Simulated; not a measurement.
Consider the hydrogenolysis of the Si–F bond: `B[C@@H]1C[Si@@H]1F` + H₂ → `BC1C[SiH2]1` + H–F.

Computed with an electronic-structure code on PBE0-D4/def2-TZVP structures; ΔE is electronic, products minus reactants. CCSD(T)/CBS is the MP2 limit (def2-TZVPP, def2-QZVPP) plus CCSD(T) − MP2 in def2-TZVPP, frozen cores. This one scheme is used for every species. DFT in def2-TZVPP. B3LYP here is the variant with VWN-RPA as its local correlation; programs differ in this.

```
             level  ΔE (kJ/mol)  difference from CCSD(T)/CBS
            PBE-D4         82.0                         -6.8
           PBE0-D4         81.6                         -7.2
          B3LYP-D4         96.3                          7.5
           ωB97X-V         96.1                          7.3
           ωB97M-V         94.6                          5.8
            B2PLYP         95.0                          6.2
               PBE         81.2                         -7.6
            r2SCAN         96.9                          8.1
              PBE0         80.8                         -8.0
     HF/def2-TZVPP        104.1                         15.3
    MP2/def2-TZVPP         89.5                          0.7
SCS-MP2/def2-TZVPP         93.3                          4.5
     HF/def2-QZVPP        105.7                         16.9
SCS-MP2/def2-QZVPP         94.8                          6.0
      HF/CBS(def2)        106.0                         17.2
    CCSD/CBS(def2)         90.4                          1.6
       CCSD(T)/CBS         88.8                            0
```

Largest T1 diagnostic among the species: 0.012.

In def2-TZVPP, CCSD(T) changes the Hartree–Fock value by −16.7 kJ/mol (the triples alone add −1.6 kJ/mol) and MP2 changes it by −14.5 kJ/mol.

CCSD(T)/CBS has its own doubt, a few kJ/mol and more with outer-core shells, so smaller differences from it don't rank the levels.

Wall-clock times of runs on species here (2 to 11 atoms): B97M-V/def2-TZVPP single point (3 runs), 0.15 to 16 s each on 2 threads; PBE-D4/def2-TZVPP single point (4 runs), 0.1 to 4.2 s each on 2 to 4 threads; wB97M-V/def2-TZVPP single point (4 runs), 0.15 to 17 s each on 2 to 4 threads; CCSD(T)/def2-TZVPP single point (4 runs), 0.1 s to 7.6 min each on 2 to 4 threads. They ran on Arm Neoverse N1 or Arm Neoverse V2 (where recorded). Some hosts were shared, so the times are rough. The program was a development build.
